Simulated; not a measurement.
Bk10+, 87 electrons, occupied as [Hg] 5f5 6p2.

Calculated with a radial shooting solver on a logarithmic mesh with Libxc functionals: Dirac Kohn-Sham, exchange-only PBE, spin-unpolarised, spherical densities, finite nucleus; open shells fill j = l - 1/2 first; Fermi nuclear charge, rms radius 5.82 fm (estimated from 0.836 A^(1/3) + 0.57 fm).

Energy parts (Ry):
total: -64336.6214
kinetic: 81153.1159
electron-nucleus: -167264.2783
Hartree: 22808.8473
exchange: -1034.3063

Orbitals (lengths in bohr, moments of r in powers of bohr):
orbital  occ.  eigenvalue (Ry)      <r>   <1/r>
1s1/2       2        -9691.240  0.01261   135.0
2s1/2       2        -1856.597  0.05203   34.58
2p1/2       2        -1796.370  0.04177   34.60
2p3/2       4        -1429.155  0.05270   24.24
3s1/2       2        -484.9980   0.1358   12.50
3p1/2       2        -456.9694   0.1271   12.43
3p3/2       4        -371.1865   0.1467   9.677
3d3/2       4        -326.7129   0.1260   9.582
3d5/2       6        -309.8545   0.1317   9.059
4s1/2       2        -135.6263   0.2936   5.369
4p1/2       2        -122.6777   0.2909   5.264
4p3/2       4        -99.70198   0.3287   4.320
4d3/2       4        -79.11076   0.3232   4.146
4d5/2       6        -74.96443   0.3342   3.962
4f5/2       6        -47.85006   0.3186   3.716
4f7/2       8        -46.72075   0.3239   3.647
5s1/2       2        -39.36762   0.6001   2.429
5p1/2       2        -34.10038   0.6192   2.320
5p3/2       4        -28.25020   0.6967   1.968
5d3/2       4        -20.45003   0.7603   1.761
5d5/2       6        -19.55521   0.7852   1.693
5f5/2       5        -10.83329   0.9841   1.309
5f7/2       0        -10.67989   0.9992   1.287
6s1/2       2        -14.05717    1.220   1.115
6p1/2       2        -12.24445    1.304   1.034
6p3/2       0        -10.87505    1.450  0.9066

The highest occupied level is 5f5/2 at -147.39 eV. The configuration is held as typed, so some empty levels lie below it. The electron density at the nucleus is 9.454e+06 e/bohr^3. Summed over all electrons, <r^2> = 27.52 bohr^2, which gives a Langevin (diamagnetic) susceptibility term of -21.8 x 10^-6 cm^3/mol. For comparison, the ionisation energy in NIST's Atomic Spectra Database is 171 eV (theoretical). In exact Kohn-Sham theory the highest level is minus the ionisation energy, but local and semilocal functionals leave it too shallow, through self-interaction and a potential that decays too fast; potentials with the right tail come closer.

Beside tabulated values, note that spin-unpolarised runs miss the spin-polarisation part of the exchange energy of open shells.

Run time: the calculation behind this took 0.18 s of wall time on one thread (processor not recorded).
